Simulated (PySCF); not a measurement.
Working out the ionisation energy of Po(2+)

Po(2+) [Xe] 4f14 5d10 6s2 6p2 (3P) → Po(3+) [Xe] 4f14 5d10 6s2 6p1 (2P). Calculation: PySCF 2.14, in aug-cc-pVTZ-PP with one added diffuse shell each of d, f type with ECP60MDF (6s5p5d3f, 67 functions); scalar relativity through the core potential. Frozen: 5s2 5p6 5d10. Energies in hartree (1 hartree = 27.21139 eV):

| part | Po(2+) (lower) | Po(3+) (upper) |
| --- | --- | --- |
| UHF | -235.816985 | -234.876171 |
| CCSD correlation | -0.047968 | -0.036430 |
| (T) | -0.000791 | -0.000316 |

What does Hartree-Fock give?

(-234.876171) − (-235.816985) = 0.940814 hartree = 25.601 eV.

What do CCSD and CCSD(T) give?

The CCSD correlation energies differ by 0.011538 hartree = 0.314 eV and the triples by 0.000475 hartree = 0.013 eV, so CCSD gives 25.915 eV and CCSD(T) 25.928 eV.

Reference: 27.3 ± 0.7 eV (semi-empirical (NIST evaluation); NIST Atomic Spectra Database, ionization energies), between the lowest levels; spin-orbit coupling is absent from the calculation.

What remains against the reference includes basis incompleteness, the frozen core and higher excitations.
